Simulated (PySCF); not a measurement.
## MS for M along the halogens

CCSD(T) with triple-zeta basis sets in PySCF, for the lowest determinant that a PBE0 search found; no spin–orbit coupling. De refers to high-spin ground-configuration atoms.

```json
{"M": "F", "basis": "x2c-TZVPPall", "reference, frozen orbitals": "UHF, 6", "state (unpaired electrons)": "doublet (π ↑)", "Re (Å)": "1.606", "ωe (cm⁻¹)": "836", "De (eV)": "3.37"}
{"M": "I", "basis": "x2c-TZVPPall", "reference, frozen orbitals": "UHF, 23", "state (unpaired electrons)": "doublet (π ↑)", "Re (Å)": "2.327", "ωe (cm⁻¹)": "395", "De (eV)": "2.13"}
{"M": "At", "basis": "x2c-TZVPPall", "reference, frozen orbitals": "UHF, 39", "state (unpaired electrons)": "doublet (π ↑)", "Re (Å)": "2.422", "ωe (cm⁻¹)": "364", "De (eV)": "2.00"}
```

The shortest bond is that of SF (1.606 Å), the longest that of AtS (2.422 Å).

Down a group the atoms grow and get heavier, so bonds lengthen and wavenumbers fall; this series shows no clear exception.

Correlated steps freeze the inner cores (6 to 39 orbitals); shallow outer-core shells are correlated. These are scalar-relativistic numbers at best; spin–orbit coupling would shift them, the dissociation energy most. States were picked by a PBE0 search and need not be the measured ground states.
